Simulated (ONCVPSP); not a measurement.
# Varying the ONCV potential for mendelevium (Md)

Base potential:

- Element: Md
- Generator: ONCVPSP 4.0.1
- Type: optimised norm-conserving Vanderbilt (ONCV)
- Functional: LDA (Perdew-Zunger)
- Relativity: scalar-relativistic
- Frozen core: [Xe] 4f14 5d10
- Valence charge: 23
- Reference configuration: 5f13 6s2 6p6 7s2
- Partial waves: 6s+7s: rc 2.20 bohr, ncon 4, nbas 7, qcut 4.3 1/bohr, 2 projectors; 6p: rc 2.05 bohr, ncon 4, nbas 7, qcut 8.5 1/bohr, 2 projectors, debl 3.3 Ha; d scattering state at 0.04 Ha: rc 2.30 bohr, ncon 3, nbas 6, qcut 3.8 1/bohr, 2 projectors, debl 1.1 Ha; 5f: rc 1.25 bohr, ncon 4, nbas 8, qcut 11.2 1/bohr, 2 projectors, debl 3.7 Ha
- Local potential: polynomial inside 1.15 bohr (lpopt 5, dvloc0 1 Ha)
- Core correction: Teter function, fcfact 4.25, rcfact 1.05

In the d channel the program set the typed energies aside and used 0.050, 1.150 Ha.

All-electron outer shells of the reference configuration (LDA (Perdew-Zunger), scalar-relativistic, ld1.x):

```tsv
shell	level (eV)	outermost node (bohr)	outermost maximum (bohr)
6s	-62.31	0.65	1.12
6p	-25.50	0.75	1.38
5f	-5.55	0.36	0.81
7s	-4.31	1.47	3.11
```

Cutoffs, loose and tight: the cutoffs (Ha) at which the residual kinetic energy of the hardest occupied pseudo-wave falls to 1 and 0.1 mHa per electron. They do not see the model core or the augmentation charge, which bear on the density cutoff. Test errors are all-electron minus pseudo excitation energies from the reference, over the configurations 5f13 6s2 6p6 7s1; 5f13 6s2 6p6 7s0; 5f12 6s2 6p6 7s0; 5f13 6s2 6p6 7s0 7p1. A dash means not determined; rows that change the core or the reference have their own tests.

A true bound ghost makes a file unfit for plane-wave use even where its test errors are small: the radial tests pick states by their node count and pass the ghost by.

| change | outcome | cutoff, loose | cutoff, tight | bound ghosts | GHOST(+) flags above zero | largest test error (meV) |
| --- | --- | --- | --- | --- | --- | --- |
| base | generated, projector energies reset by the program | 61 Ha | 154 Ha | s | p, d | -15 |
| core correction Teter function, fcfact 4.25, rcfact 1 | generated, projector energies reset by the program | 61 Ha | 154 Ha | s | p, d | -15 |
| core correction Teter function, fcfact 4.25, rcfact 1.08 | generated, projector energies reset by the program | 61 Ha | 154 Ha | s | p, d | -15 |
| core correction Teter function, fcfact 4.25, rcfact 1.24 | generated, projector energies reset by the program | 61 Ha | 154 Ha | s | p, d | -15 |
| core correction Teter function, fcfact 4.25, rcfact 1.36 | generated, projector energies reset by the program | 61 Ha | 154 Ha | s | p, d | -15 |
| core correction Teter function, fcfact 4.25, rcfact 1.48 | generated, projector energies reset by the program | 61 Ha | 154 Ha | s | p, d | -16 |
| core correction Teter function, fcfact 4.25, rcfact 1.6 | generated, projector energies reset by the program | 61 Ha | 154 Ha | s | p, d | -16 |
| core correction Teter function, fcfact 4.25, rcfact 2 | generated, projector energies reset by the program | 61 Ha | 154 Ha | s | p, d | -68 |

Question: What comes out with this change to the base: core correction Teter function, fcfact 4.25, rcfact 1.92?

Answer: outcome: generated, projector energies reset by the program; cutoff, loose: 61 Ha; cutoff, tight: 154 Ha; bound ghosts: s; GHOST(+) flags above zero: p, d; largest test error (meV): -48.

Question: What comes out with this change to the base: core correction Teter function, fcfact 4.25, rcfact 1.74?

Answer: outcome: generated, projector energies reset by the program; cutoff, loose: 61 Ha; cutoff, tight: 154 Ha; bound ghosts: s; GHOST(+) flags above zero: p, d; largest test error (meV): -24.

Reading the sweep of the rcfact (base included, trends over the rows without a ghost): Bound ghosts are found at 1, 1.05, 1.08, 1.24, 1.36, 1.48, 1.6, 1.74, 1.92, 2. Every judged row has one, so this setting neither creates nor removes them.

Timing: 9 timed runs behind this took 6.4 to 6.5 s of wall time each (median 6.5 s), on one thread (processor not recorded).
